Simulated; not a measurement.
Results of a calculation; reference values are marked as such.
Species: Nd40+. Configuration: [Ar] 3d2. Code: a radial shooting solver on a logarithmic mesh with Libxc functionals. Model: scalar-relativistic Kohn-Sham, PBE, spin-unpolarised, spherical densities, point nucleus.

Normalised radial functions P(r) = r R(r), r in bohr:

r               3p
0.0008358   0.0035
0.0009424   0.0043
0.001063    0.0053
0.001198    0.0065
0.00134     0.0079
0.001511    0.0098
0.001703    0.0120
0.001921    0.0148
0.002165    0.0181
0.002442    0.0223
0.002753    0.0274
0.003104    0.0337
0.003472    0.0409
0.003914    0.0502
0.004413    0.0616
0.004976    0.0755
0.00561     0.0924
0.006326    0.1129
0.007132    0.1377
0.008042    0.1675
0.008995    0.2006
0.01014     0.2425
0.01143     0.2920
0.01289     0.3500
0.01454     0.4172
0.01639     0.4943
0.01848     0.5814
0.02083     0.6781
0.0233      0.7759
0.02628     0.8868
0.02963     1.0004
0.0334      1.1112
0.03766     1.2121
0.04246     1.2936
0.04788     1.3441
0.05398     1.3505
0.06038     1.3045
0.06808     1.1869
0.07676     0.9884
0.08654     0.7033
0.09758     0.3343
0.11       -0.1060
0.124      -0.5926
0.1399     -1.0889
0.1564     -1.5209
0.1764     -1.9040
0.1989     -2.1605
0.2242     -2.2588
0.2528     -2.1895
0.285      -1.9696
0.3214     -1.6407
0.3624     -1.2599
0.4053     -0.9101
0.457      -0.5857
0.5152     -0.3392
0.5809     -0.1746
0.655      -0.0788
0.7385     -0.0307
0.8327     -0.0101
0.9388     -0.0028
1.05       -0.0007
1.184      -0.0001
1.335      0.0000
1.505      0.0000

3p: eigenvalue -3169.9 eV, 1 radial node at r = 0.107 bohr, <r> = 0.243 bohr, 90 % of the charge inside 0.361 bohr.

Cost: the run behind this needed 0.09 s of wall time on one thread (processor not recorded).
